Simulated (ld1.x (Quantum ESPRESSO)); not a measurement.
neptunium: PAW pseudisation with PBEsol, scalar-relativistic reference atom.

* Element: neptunium
* Generator: ld1.x (Quantum ESPRESSO) 7.5
* Type: PAW
* Functional: PBEsol
* Relativity: scalar-relativistic
* Frozen core: [Xe] 4f14 5d10 6s2
* Valence charge: 13
* Reference configuration: 5f4 6p6 6d1 7s0 7p0 (charge +2)
* Partial waves: 7s (bound, empty): rcut 2.85, rcutus 3.30 bohr; 7s channel at -0.55 Ry: rcut 2.85, rcutus 3.30 bohr; 6p (bound): rcut 2.25, rcutus 2.85 bohr; 7p (bound, empty): rcut 2.25, rcutus 2.85 bohr; 6d (bound): rcut 3.30, rcutus 3.90 bohr; 6d channel at 2 Ry: rcut 3.30, rcutus 3.90 bohr; 5f (bound): rcut 0.85, rcutus 1.10 bohr; 5f channel at 1.05 Ry: rcut 0.85, rcutus 1.10 bohr
* Local potential: all-electron potential smoothed inside 1.05 bohr (lloc = -1)
* Core correction: Bessel-smoothed model core, default radius (core density twice the valence density)
* Augmentation charge: PSQ, inside the norm-conserving radii

(1) Does this generation succeed?

## Answers

(1) No. ld1.x (Quantum ESPRESSO) 7.5 stopped with "new_paw_hamiltonian: negative rho": the spherical valence density built from the smooth waves and the augmentation charge turned negative at some radius.

Run time: the calculation behind this lasted 0.22 s of wall time on one thread (processor not recorded).
